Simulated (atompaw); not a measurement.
# Cutoff test, curium, PAW (atompaw)

atompaw 4.2.0.5 input, output lines left out:

```
Cm 96
GGA-PBE scalarrelativistic loggrid 2001 logderivrange -3 5 201
7 7 6 5 0 0
7 0 1.75
7 1 0
6 2 1
5 3 7
0 0 0
c
c
c
c
c
c
v
c
c
c
c
c
v
c
c
c
v
c
v
3
3.00 2.30 2.60 2.10
y
1.25
n
y
1.6
n
y
0.5
n
y
2.1
n
custom polynom2 7 10 vanderbiltortho besselshape
4 0 ultrasoft
3.00
3.00
3.00
3.00
3.00
3.00
1.60
1.60
```

The pseudo-atom Hamiltonian at the reference potential is diagonalised in spherical Bessel functions j_l(qr) that vanish at 20 bohr, with q² up to the cutoff. All-electron valence levels (Ry): 7s -0.4260, 7p -0.1560, 6d -0.2472, 5f -0.6090.

How do the lowest levels (Ry) of each channel move with the cutoff, and are there ghosts?

```tsv
cutoff (Ry)	s #1	s #2	p #1	p #2	p #3	d #1	d #2	f #1	Σ f·Δε (mRy)
8	-0.4257	-0.0579	-1.4078	-0.1551	0.0084	-0.2334	0.0089	0.0578	4677.3
25	-0.8308	-0.4260	-1.4877	-0.1559	0.0081	-0.2467	0.0077	-0.5694	272.6
50	-0.8317	-0.4260	-1.4878	-0.1560	0.0081	-0.2472	0.0077	-0.5901	127.1
100	-0.8318	-0.4260	-1.4878	-0.1560	0.0080	-0.2472	0.0077	-0.5955	89.8
180	-0.8318	-0.4260	-1.4878	-0.1560	0.0080	-0.2472	0.0077	-0.6031	36.4
400	-0.8318	-0.4260	-1.4878	-0.1560	0.0080	-0.2472	0.0077	-0.6083	0.0
```

Result: ghost states, extra bound levels that the all-electron valence spectrum of the same l lacks: p at -20.2 eV, s at -11.3 eV (a true bound ghost makes a file unfit for plane-wave use); 10 mRy is reached at 300 Ry and 1 mRy at over 300 Ry.

Cost: the atompaw run behind this needed 9.5 s (wall time) on one thread (processor not recorded).
